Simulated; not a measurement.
# A basis-limit estimate, worked out

An elementary step of CH₄BF₂N, closed shell (BHF₂ ([F][BH][F]) + CH₃N ([CH2][NH]) → CH₄BF₂N ([CH3][NH][B]([F])[F]); bonds formed: H2–C6; dative contacts that become bonds: B1–N5; bonds broken: B1–H2). “Start” is the structure reached by relaxing down from the saddle towards the reactants; PBE0-D4/def2-TZVP structures. The saddle:

| atom | x (Å) | y (Å) | z (Å) |
| --- | --- | --- | --- |
| B1 | -0.4926 | -0.8106 | 0.1574 |
| H2 | 0.7239 | -0.9414 | 0.5463 |
| F3 | -0.7560 | -1.6652 | -0.8582 |
| F4 | -1.3103 | -0.8202 | 1.2489 |
| N5 | -0.5652 | 0.7859 | -0.4006 |
| C6 | 0.7360 | 0.6824 | -0.3142 |
| H7 | -0.9532 | 1.3604 | 0.3415 |
| H8 | 1.3530 | 1.2514 | 0.3852 |
| H9 | 1.2644 | 0.1572 | -1.1062 |

Program: an electronic-structure code. Basis: def2-TZVPP and def2-QZVPP. Cores are frozen in the correlated methods.

Energies in eV:

| quantity | saddle | start |
| --- | --- | --- |
| Hartree–Fock, triple zeta (X = 3) | -8663.81274 | -8665.60301 |
| Hartree–Fock, quadruple zeta (X = 4) | -8664.20296 | -8665.99009 |
| MP2 correlation, X = 3 | -26.75485 | -26.56857 |
| MP2 correlation, X = 4 | -28.94664 | -28.76712 |
| CCSD(T) correlation, X = 3 | -28.32357 | -28.14528 |

Q: Work out the barrier at the basis limit: extrapolate Hartree–Fock as E(X) = E∞ + A exp(−7.88 √X) and the MP2 correlation as E(X) = E∞ + B X^−2.97 (the exponents that Neese and Valeev fitted for def2-TZVPP and QZVPP), then add CCSD(T) − MP2 in triple zeta.

A: Each step is linear, so take the differences first (saddle − start): Hartree–Fock 1.79027 (X = 3) and 1.78713 (X = 4); MP2 correlation -0.18628 and -0.17952; CCSD(T) correlation -0.17829.
Two points give E∞ = E(4) + w [E(4) − E(3)], with w = 1/(exp(7.88 (2 − √3)) − 1) = 0.1377 for Hartree–Fock and w = 1/((4/3)^2.97 − 1) = 0.7407 for the correlation.
Hartree–Fock: 1.78713 + 0.1377 × (-0.00314) = 1.7867 eV.
MP2 correlation: -0.17952 + 0.7407 × 0.00676 = -0.1745 eV.
CCSD(T) − MP2: -0.17829 − (-0.18628) = 0.0080 eV.
Sum: 1.7867 + (-0.1745) + 0.0080 = 1.6202 eV, or 37.36 kcal/mol. Plain CCSD(T) in triple zeta gives 1.6120 eV, so the larger basis shifts the result by 0.0082 eV.

The T1 diagnostic stays at or below 0.016.

Labels in which every atom is bracketed show which atoms are joined, not bond orders.

For scale, one of the runs: CCSD(T)/def2-TZVPP, 211 basis functions (an equivalent command: `dft run in.yaml --threads 4`). The run took 77 s on 4 CPU threads (shared host), with 3.3 GiB of host memory at its peak.
